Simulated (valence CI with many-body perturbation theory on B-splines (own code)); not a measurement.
## Missing levels of Md⁹⁴⁺

Method: relativistic CI+MBPT: five valence electrons over a frozen Dirac-Fock core [He], a basis of 11 s, 11 p, 10 d, 8 f, 5 g, 2 h functions for each j, with the one-electron correlation potential Σ1, the two-electron term Σ2, the three-electron term Σ3, Breit, model QED; selected CI, second order for the rest, scaled by the run's own slope (own B-spline code, finite nucleus).

No measured spectrum was set against this ion. As an estimate, large intervals hold to a few tenths of a per cent, small ones and those within an open d or f shell to about a per cent. Among the levels kept, up to 7700 cm⁻¹ of a level comes from second order outside the variational space, and about a tenth of that is noise between levels of different J, which matters for small intervals.

```tsv
Level	E (× 10³ cm⁻¹)
(2s^2 2p1/2^2 2p3/2) J=3/2	0.00
(2s^2 2p1/2 2p3/2^2) J=3/2	51135
(2s^2 2p1/2 2p3/2^2) J=5/2	51277
(2s^2 2p1/2 2p3/2^2) J=1/2	52031
(2s 2p1/2^2 2p3/2^2) J=5/2	55821
(2s 2p1/2^2 2p3/2^2) J=1/2	57193
(2s 2p1/2^2 2p3/2^2) J=3/2	?
(2s^2 2p3/2^3) J=3/2	103430
(2s 2p1/2 2p3/2^3) J=3/2 [a]	?
(2s 2p1/2 2p3/2^3) J=5/2	107750
(2s 2p1/2 2p3/2^3) J=1/2	108740
(2s 2p1/2 2p3/2^3) J=3/2 [b]	108740
(2p1/2^2 2p3/2^3) J=3/2	113920
(2s^2 2p1/2^2 3s) J=1/2	?
(2s^2 2p1/2^2 3p1/2) J=1/2	130490
(2s^2 2p1/2^2 3p3/2) J=3/2	145700
(2s^2 2p1/2^2 3d3/2) J=3/2	?
(2s^2 2p1/2^2 3d5/2) J=5/2	150160
(2s 2p3/2^4) J=1/2	?
(2p1/2 2p3/2^4) J=1/2	?
```

Levels are named by their leading jj configuration (3d3/2^4 stands for four electrons in 3d with j = 3/2), which in mixed levels can hold well under half, so a name can repeat and another be missing. Letters in brackets count levels of one name in rising energy.

Task: The levels stand in rising order. What does the calculation give for the missing energies?

Result: (2s 2p1/2^2 2p3/2^2) J=3/2 57209; (2s 2p1/2 2p3/2^3) J=3/2 [a] 107420; (2s^2 2p1/2^2 3s) J=1/2 129060; (2s^2 2p1/2^2 3d3/2) J=3/2 146740; (2s 2p3/2^4) J=1/2 160340; (2p1/2 2p3/2^4) J=1/2 165550.

Timing: a run of the calculation behind this took 2 min on one thread of Arm Neoverse V1. The host was shared, so the time is rough.
